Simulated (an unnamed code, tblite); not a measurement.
Isomers of Te3Pb3⁺ (doublet), found by a short tight-binding search and relaxed with PBE-D4/def2-SVP in the unnamed code.

In the def2 sets Pb, Te take a core potential; there is no spin–orbit coupling. The xTB rows come from tblite.

Other spin states weren't relaxed.

A:

```xyz
6

Pb   -1.5453   -0.8622    1.5928
Pb    1.8670   -1.0641    1.0308
Pb   -0.0455    1.9339   -1.0635
Te    1.0367   -0.8018   -1.9616
Te   -1.7128   -0.6109   -1.5087
Te    0.3999    1.4051    1.9102
```

B:

Cartesian coordinates in Å:
```
Pb 0.932 1.660 -0.620
Pb 1.429 -1.123 2.075
Pb -1.365 -1.320 -0.614
Te -0.909 0.711 1.723
Te 1.750 -1.340 -0.831
Te -1.837 1.413 -1.734
```

Problem. Estimate which lies lowest at each level, and how far above it the others are (kJ/mol).

Solution. 
| level | A | B |
| --- | --- | --- |
| GFN1-xTB | 1.8 | 0.0 |
| GFN2-xTB | 4.6 | 0.0 |
| PBE-D4/def2-TZVP | 8.3 | 0.0 |
| r2SCAN-D4/def2-TZVP | 8.0 | 0.0 |
| PBE0-D4/def2-TZVP | 5.4 | 0.0 |
Point groups (tolerance 0.1 Å): A Cs, B Cs. Lower isomers may exist.

The unnamed code was a development build.
